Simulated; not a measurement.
Reactions of `F[SiH2]O[SiH2]Cl`.

Calculated with an electronic-structure code (gas phase, PBE0-D4/def2-TZVP geometries, no zero-point term in ΔE). CBS: MP2 limit from def2 TZ/QZ plus the TZ coupled-cluster correction, frozen cores. This one scheme is used for every species. DFT in def2-TZVPP. For Ge outer-core shells are correlated without core-valence functions, which leaves a few kJ/mol of doubt a bond. Scalar relativity is left out up to krypton. One conformer a species, not always the lowest.

```
                                                                         reaction  B2PLYP (kJ/mol)  ωB97M-V (kJ/mol)
          `F[SiH2]O[SiH2]Cl` + `CO[SiH](F)S` → `CO[SiH](F)S[SiH2]Cl` + `O[SiH2]F`               55                48
                           `F[SiH2]O[SiH2]Cl` + `C=C` → `C=C[SiH2]O[SiH2]F` + HCl              104               103
                                 `F[SiH2]O[SiH2]Cl` + H₂ → `F[SiH2]O[SiH3]` + HCl               86                91
                                         `F[SiH2]O[SiH2]Cl` → `O[SiH](F)[SiH2]Cl`              136               133
      `F[SiH2]O[SiH2]Cl` + `O[SiH](Cl)CCl` → `Cl[SiH2]O[SiH2]Cl` + `O[SiH](Cl)CF`               87                83
                              `F[SiH2]O[SiH2]Cl` + CH₄ → `C[SiH2]O[SiH2]Cl` + H–F              160               152
                             `F[SiH2]O[SiH2]Cl` + HCl → `Cl[SiH2]O[SiH2]Cl` + H–F               51                45
           `F[SiH2]O[SiH2]Cl` + `[NH2][GeH3]` → `Cl[SiH2][NH][GeH3]` + `O[SiH2]F`               44                41
                         `F[SiH2]O[SiH2]Cl` + SiH₄ → `F[SiH2]O[SiH2][SiH3]` + HCl              120               121
`F[SiH2]O[SiH2]Cl` + `[SiH3]N[SiH2]Cl` → `[SiH3]N([SiH2]Cl)[SiH2]Cl` + `O[SiH2]F`               67                55
```

Question: Give the CCSD(T)/CBS values in the same order. (Estimate.)

Answer: the program gave: 48, 102, 90, 133, 92, 149, 43, 41, 116, 55 kJ/mol.

Largest T1 diagnostic: 0.012, for `F[SiH2]O[SiH2][SiH3]`.

Wall times of runs on species here (2 to 13 atoms): PBE0-D4/def2-TZVPP single point (22 runs), 0.05 to 8.5 s each on 2 to 4 threads, plus one NVIDIA H100 GPU for 3 of the runs; PBE0-D4/def2-TZVP vibrational analysis (17 runs), 0.15 s to 5.6 min each on 2 to 4 threads, plus one NVIDIA H100 GPU for one of the runs. They ran on various AMD EPYC, Arm Neoverse and Intel Xeon processors (where recorded). Some hosts and some GPUs were shared with other jobs. The program was a development build.
